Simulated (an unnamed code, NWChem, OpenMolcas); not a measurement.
How basis sets differ on C7H8OSi (SMILES C1=C[C@H]2C=C[Si@H](C=C2)O1)

C7H8OSi has 17 atoms, charge 0, and is taken as a singlet. SMILES: `C1=C[C@H]2C=C[Si@H](C=C2)O1`. The coordinates come from a GFN2-xTB relaxation.

Quantity: the HOMO–LUMO gap, in eV. The values are calculated.

```
                           level          kind     program  value (eV)  CPU time
                       HF/STO-3G  Hartree–Fock      NWChem       14.09         –
                        HF/3-21G  Hartree–Fock     unnamed       11.74     5.9 s
                        HF/6-31G  Hartree–Fock      NWChem       11.51         –
HF/MIDI (Cholesky decomposition)  Hartree–Fock  OpenMolcas       11.69         –
                     HF/def2-SVP  Hartree–Fock     unnamed       11.71      22 s
      HF/def2-SVP (RICD fitting)  Hartree–Fock  OpenMolcas       11.71         –
                    HF/6-311+G**  Hartree–Fock     unnamed       10.31      46 s
```

The values span 10.31 to 14.09 eV. A Hartree–Fock LUMO above zero doesn't converge with the basis: it sinks as sets grow more diffuse. Orbital gaps aren't excitation energies. Times are those of the runs behind each value, whatever else they computed, on shared processors of several kinds: orders of magnitude only.

Wall-clock times with 17 atoms in the input: unnamed code (3 runs), 0.93 to 6.9 s each on 8 threads. They ran on various Arm Neoverse and Intel Xeon processors. The times give a sense of scale. The hosts were shared, and the unnamed code was a development build.
